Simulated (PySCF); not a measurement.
Compound: C4H7F3.
Bonds: F1–C2, C2–C3, C3–C4, C4–C5, C5–F6, C5–F7. Hydrogens: H8, H9 on C2; H10, H11 on C3; H12, H13 on C4; H14 on C5.

Structure optimised with GFN2-xTB, isolated species.

(1) List the bond lengths, angles and torsions at this level.

## Answers

(1) 
```json
{"bond": "F1–C2", "length (pm)": "137.5"}
{"bond": "C2–C3", "length (pm)": "152.3"}
{"bond": "C3–C4", "length (pm)": "153.0"}
{"bond": "C4–C5", "length (pm)": "152.2"}
{"bond": "C5–F6, C5–F7", "length (pm)": "135.7"}
{"bond": "C2–H8, C2–H9", "length (pm)": "109.5"}
{"bond": "C3–H10, C3–H11", "length (pm)": "109.1"}
{"bond": "C4–H12, C4–H13", "length (pm)": "109.2"}
{"bond": "C5–H14", "length (pm)": "109.8"}
```

Bonds in one row agree within 1 pm and their mean is given. A selection of angles:
```json
{"angle": "F1–C2–C3", "degrees": "111.3"}
{"angle": "F1–C2–H8", "degrees": "106.4"}
{"angle": "C3–C2–H8", "degrees": "111.8"}
{"angle": "H8–C2–H9", "degrees": "109.9"}
{"angle": "C2–C3–C4", "degrees": "113.6"}
{"angle": "C2–C3–H10", "degrees": "107.4"}
{"angle": "C2–C3–H11", "degrees": "109.1"}
{"angle": "C4–C3–H10", "degrees": "109.0"}
{"angle": "H10–C3–H11", "degrees": "108.3"}
{"angle": "C3–C4–C5", "degrees": "112.5"}
{"angle": "C3–C4–H12", "degrees": "109.8"}
{"angle": "C3–C4–H13", "degrees": "110.9"}
{"angle": "C5–C4–H12", "degrees": "107.3"}
{"angle": "H12–C4–H13", "degrees": "108.4"}
{"angle": "C4–C5–F6", "degrees": "110.5"}
{"angle": "C4–C5–H14", "degrees": "114.5"}
{"angle": "F6–C5–F7", "degrees": "106.0"}
{"angle": "F6–C5–H14", "degrees": "107.8"}
```

Dihedral angles: F1–C2–C3–C4 -69° (synclinal); C2–C3–C4–C5 76° (synclinal); C3–C4–C5–F6 67° (synclinal). The mirror-image conformer, all signs reversed, is as good.

Of the pairs four or more bonds apart, F1···H14 is among the closest relative to their van der Waals radii: 2.35 Å, 88 % of the sum of Bondi's values.

Point group: C1 (no symmetry element, even within 0.4 Å). Stationary, but not proved a minimum. The numbers are those of one conformer.

All values are computed, not measured.

The B3LYP/pcJ-1 indirect spin-spin coupling run behind this (14 atoms in its input) took 60 s of wall time on one thread of Intel Xeon Platinum 8488C, with a peak memory of 0.98 GiB. The host was shared with other jobs.
